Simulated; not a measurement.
Reactions of H7NOSiSn (`[OH][SnH2][NH][SiH3]`).

Program: an electronic-structure code. Geometries: PBE0-D4/def2-TZVP. ΔE: electronic, gas phase. CCSD(T)/CBS adds triple-zeta CCSD(T) − MP2 to the extrapolated MP2 energy (def2 sets, frozen cores). This one scheme is used for every species, atoms too. No spin–orbit coupling; open shells (•) take unrestricted orbitals. Spin–orbit coupling would lower the free atoms: a little for O, Si; strongly for Sn. Elements past krypton have def2 core potentials. For Br, Sn outer-core shells are correlated without core-valence functions, so the limit isn't a true one: a few kJ/mol of doubt a bond, and 10 to 20 or more in all where bonds break to atoms. Scalar relativity is left out up to krypton. One conformer a species, not always the lowest.

Task: Order these by ΔE at CCSD(T)/CBS, lowest first. (An estimate is asked.)
A. `[OH][SnH2][NH][SiH3]` + HBr → `[OH][SnH2][Br]` + `N[SiH3]`
B. `[OH][SnH2][NH][SiH3]` + CH₃OH → `C[O][SnH2][OH]` + `N[SiH3]`
C. `[OH][SnH2][NH][SiH3]` + CH₃NH₂ → `C[NH][SnH2][OH]` + `N[SiH3]`
D. `[OH][SnH2][NH][SiH3]` + `[OH][Al]([SH])[SH]` → `[SiH3][O][Al]([SH])[SH]` + `[NH2][SnH2][OH]`
E. `[OH][SnH2][NH][SiH3]` → `[NH][SiH3]`• + `[OH][SnH2]`•
F. `[OH][SnH2][NH][SiH3]` → `N[SiH2][O][SnH3]`
G. `[OH][SnH2][NH][SiH3]` + `O[SiH3]` → `[OH][SnH2][O][SiH3]` + `N[SiH3]`
H. `[OH][SnH2][NH][SiH3]` → 7 H• + N• + O• + Si• + Sn•

Result: F (-25.8 kcal/mol), A (-21.9 kcal/mol), D (-10.6 kcal/mol), G (-7.1 kcal/mol), B (-0.4 kcal/mol), C (+4.3 kcal/mol), E (+91.0 kcal/mol), H (+798.3 kcal/mol).

Largest T1 diagnostic: 0.017, for `[OH][SnH2]`•.

Wall times of runs on species here (2 to 11 atoms): PBE0-D4/def2-TZVP relaxation (16 runs), 2.5 s to 2.5 min each on 2 to 4 threads, plus one NVIDIA H100 GPU for one of the runs; PBE0-D4/def2-TZVP vibrational analysis (12 runs), 3.5 s to 2.7 min each on 2 to 4 threads. They ran on various AMD EPYC and Arm Neoverse processors (where recorded). Some hosts and some GPUs were shared, so the times are rough. The program was a development build.
